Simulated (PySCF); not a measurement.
Series: icosahedral heteroboranes. Isolated molecules, 0 K electronic values unless said otherwise. Each species was relaxed from one start; no search for lower structures was made at this level. In the def2 sets, heavy atoms carry core potentials.

The S1–T1 gap (TDA) from two functionals at the same geometries (PBE0-D3(BJ)/def2-SVP), both in PySCF: PBE-D3(BJ)/def2-SVPD and B3LYP-D3(BJ)/def2-SVPD. B3LYP has the VWN-RPA correlation part, as in Gaussian. Excitations are Tamm–Dancoff values on a coarser integration grid.

```tsv
species	PBE-D3(BJ)/def2-SVPD (eV)
NB11H12	0.13
ortho-As2B10H10	0.30
ortho-P2B10H10	0.38
```

Question: What does B3LYP-D3(BJ)/def2-SVPD give for each?

Answer: 
- NB11H12: 0.32
- ortho-As2B10H10: 0.41
- ortho-P2B10H10: 0.51
Over these rows, drawn at random from the members with no instability flagged (it was tested for open shells, ions and some series alone), PBE minus B3LYP-D3(BJ): mean -0.15 eV, from -0.20 eV to -0.12 eV.
